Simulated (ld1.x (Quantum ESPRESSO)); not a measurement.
## bromine (Br): ultrasoft pseudisation with PBE, fully relativistic reference atom.

| Quantity | Value |
| --- | --- |
| Element | bromine (Br) |
| Generator | ld1.x (Quantum ESPRESSO) 7.5 |
| Type | ultrasoft |
| Functional | PBE |
| Relativity | fully relativistic |
| Frozen core | [Ar] |
| Valence charge | 17 |
| Reference configuration | 3d10 4s1.75 4p5.25 |
| Partial waves | 4s (bound): rcut 1.05, rcutus 1.45 bohr; 4s channel at -0.9 Ry: rcut 1.05, rcutus 1.45 bohr; 4p (bound): rcut 1.25, rcutus 1.45 bohr; 4p channel at 4.35 Ry: rcut 1.25, rcutus 1.45 bohr; 3d (bound): rcut 1.10, rcutus 1.20 bohr; 3d channel at -3.8 Ry: rcut 1.10, rcutus 1.20 bohr |
| Local potential | all-electron potential smoothed inside 1.30 bohr (lloc = -1) |
| Core correction | a·sin(br)/r model core, default radius (core density twice the valence density) |
| Augmentation charge | PSQ, inside the norm-conserving radii |

Open shells are filled in proportion to 2j + 1 (rel_dist='average').

All-electron outer shells of the reference configuration (PBE, scalar-relativistic, ld1.x):

```csv
shell,level (eV),outermost node (bohr),outermost maximum (bohr)
3s,-238.48,0.23,0.48
3p,-173.89,0.21,0.48
3d,-67.11,–,0.43
4s,-20.34,0.67,1.41
4p,-8.01,0.70,1.66
```

Q: Does this generation succeed?

A: No. ld1.x (Quantum ESPRESSO) 7.5 stopped with "compute_chi: chi too large beyond r_c": the function χ = (ε − T − V_loc)φ does not vanish beyond the cutoff radius.

Cost: the run behind this lasted 0.11 s of wall time on one thread (processor not recorded).
